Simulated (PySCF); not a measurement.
# ¹⁹F chemical shifts

[PySCF 2.14.0 with density-fitted response routines: shielding tensors at PBE0/pcSseg-1 (GIAO); GFN2-xTB structure; fast rotation and ring inversion assumed for equivalent nuclei; no relativistic terms; no solvent model; a single conformation]

Shieldings were converted by a linear fit to measured shifts: ¹⁹F: δ = 146.13 − 0.903σ +14.6 on sp3 carbon (rms 6.0 ppm, 223 shifts, 7.0 ppm with the 5 outliers that the fit left out vs CFCl3, solution or neat liquid). A few per cent of atoms miss by over 2 rms, more outside the fitted compound classes.

**Question.** Give the ¹⁹F shifts of `C/C(F)=P\C1CCCCC1`, `O=C(F)c1cccc(C(F)(F)F)c1`, `F/C=C/CC(F)=C(F)F`, `C=C(/C=C/F)C(F)(F)F`, `O=[S@@]1[C@H]2CC[C@]1(OCF)CC2`.

**Answer.** 
```json
{"compound": "C/C(F)=P\\C1CCCCC1", "environment": "fluorine bonded to C", "δ (ppm)": "-42.7"}
{"compound": "[O:1]=[C:2]([F:3])[c:4]1[cH:5][cH:6][cH:7][c:8]([C:9]([F:10])([F:11])[F:12])[cH:13]1", "environment": "F3: fluorine bonded to C", "δ (ppm)": "7.7"}
{"compound": "[O:1]=[C:2]([F:3])[c:4]1[cH:5][cH:6][cH:7][c:8]([C:9]([F:10])([F:11])[F:12])[cH:13]1", "environment": "F10/11/12: fluorine of a CF3 group (×3)", "δ (ppm)": "-63.8"}
{"compound": "[F:1]/[CH:2]=[CH:3]/[CH2:4][C:5]([F:6])=[C:7]([F:8])[F:9]", "environment": "F9: vinylic fluorine", "δ (ppm)": "-105.2"}
{"compound": "[F:1]/[CH:2]=[CH:3]/[CH2:4][C:5]([F:6])=[C:7]([F:8])[F:9]", "environment": "F1: vinylic fluorine", "δ (ppm)": "-117.1"}
{"compound": "[F:1]/[CH:2]=[CH:3]/[CH2:4][C:5]([F:6])=[C:7]([F:8])[F:9]", "environment": "F8: vinylic fluorine", "δ (ppm)": "-122.1"}
{"compound": "[F:1]/[CH:2]=[CH:3]/[CH2:4][C:5]([F:6])=[C:7]([F:8])[F:9]", "environment": "F6: vinylic fluorine", "δ (ppm)": "-180.0"}
{"compound": "[CH2:1]=[C:2](/[CH:3]=[CH:4]/[F:5])[C:6]([F:7])([F:8])[F:9]", "environment": "F7/8/9: fluorine of a CF3 group (×3)", "δ (ppm)": "-67.4"}
{"compound": "[CH2:1]=[C:2](/[CH:3]=[CH:4]/[F:5])[C:6]([F:7])([F:8])[F:9]", "environment": "F5: vinylic fluorine", "δ (ppm)": "-109.9"}
{"compound": "O=[S@@]1[C@H]2CC[C@]1(OCF)CC2", "environment": "fluorine on an sp3 carbon", "δ (ppm)": "-149.0"}
```

Cost: 5 timed runs behind this (PBE0/pcSseg-1 NMR shielding; inputs of 13 to 24 atoms) took 24 s to 2.7 min of wall time each (median 53 s), on one thread of Arm Neoverse V1 (where recorded). Some hosts were shared, so the times are rough.
